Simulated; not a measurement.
Reactions of `O[Si]([SiH3])(S)Cl`.

Computed with an electronic-structure code on PBE0-D4/def2-TZVP structures; ΔE is electronic, products minus reactants. CCSD(T)/CBS is the MP2 limit (def2-TZVPP, def2-QZVPP) plus CCSD(T) − MP2 in def2-TZVPP, frozen cores. DFT in def2-TZVPP. Elements past krypton have def2 core potentials. For Ge, Y, Zr outer-core shells are correlated without core-valence functions, which leaves a few kJ/mol of doubt a bond. Scalar relativity is left out up to krypton. One conformer a species, not always the lowest. Close contacts that the SMILES don't draw, and that count in the energies: Cl···B 2.33 Å in `B[Si](O)([SiH3])Cl`.

```tsv
reaction	CCSD(T)/CBS(def2) (kJ/mol)
`O[Si]([SiH3])(S)Cl` + `C[O][Zr]([OH])([OH])[SH]` → `CO[Si](O)([SiH3])Cl` + `[OH][Zr]([OH])([SH])[SH]`	-10
`O[Si]([SiH3])(S)Cl` + acetic acid → `O=C(O)C[SiH3]` + `O[SiH](S)Cl`	7
`O[Si]([SiH3])(S)Cl` + `O[SiH2]S` → `O[SiH2]S[SiH3]` + `O[SiH](S)Cl`	?
`O[Si]([SiH3])(S)Cl` + `CC#CS` → `O[Si](S)(S)Cl` + `CC#C[SiH3]`	?
`O[Si]([SiH3])(S)Cl` + `CC(C)S` → `CC(C)[SiH3]` + `O[Si](S)(S)Cl`	-93
`O[Si]([SiH3])(S)Cl` + `[CH3][Y]([CH3])[F]` → `O[Si](F)([SiH3])S` + `[CH3][Y]([CH3])[Cl]`	-47
`O[Si]([SiH3])(S)Cl` + `CB1N[SiH2]1` → `C[Si](O)([SiH3])S` + `ClB1N[SiH2]1`	27
`O[Si]([SiH3])(S)Cl` + `[BH2][GeH2][OH]` → `B[Si](O)([SiH3])Cl` + `[OH][GeH2][SH]`	?
`O[Si]([SiH3])(S)Cl` + `F[BH][GeH2][F]` → `O[Si](F)([SiH3])Cl` + `F[BH][GeH2][SH]`	-83
`O[Si]([SiH3])(S)Cl` + `C[SiH2][GeH3]` → `O[SiH]([SiH3])S` + `C[SiH](Cl)[GeH3]`	11
```

(1) Fill in the missing values. (Estimate.)

Largest T1 diagnostic: 0.017, for `[OH][Zr]([OH])([SH])[SH]`.

Results:

(1) Computed: `O[Si]([SiH3])(S)Cl` + `O[SiH2]S` → `O[SiH2]S[SiH3]` + `O[SiH](S)Cl`: -62.6 kJ/mol; `O[Si]([SiH3])(S)Cl` + `CC#CS` → `O[Si](S)(S)Cl` + `CC#C[SiH3]`: -148.7 kJ/mol; `O[Si]([SiH3])(S)Cl` + `[BH2][GeH2][OH]` → `B[Si](O)([SiH3])Cl` + `[OH][GeH2][SH]`: +34.0 kJ/mol.

Wall times of runs on species here (7 to 14 atoms): PBE0-D4/def2-TZVPP single point (29 runs), 1.1 to 12 s each on 2 to 4 threads, plus one NVIDIA H100 GPU for one of the runs; PBE0-D4/def2-TZVP vibrational analysis (23 runs), 43 s to 3.4 min each on 2 to 4 threads, plus one NVIDIA H100 GPU for one of the runs. They ran on various AMD EPYC, Arm Neoverse and Intel Xeon processors (where recorded). Some hosts and some GPUs were shared with other jobs. The program was a development build.
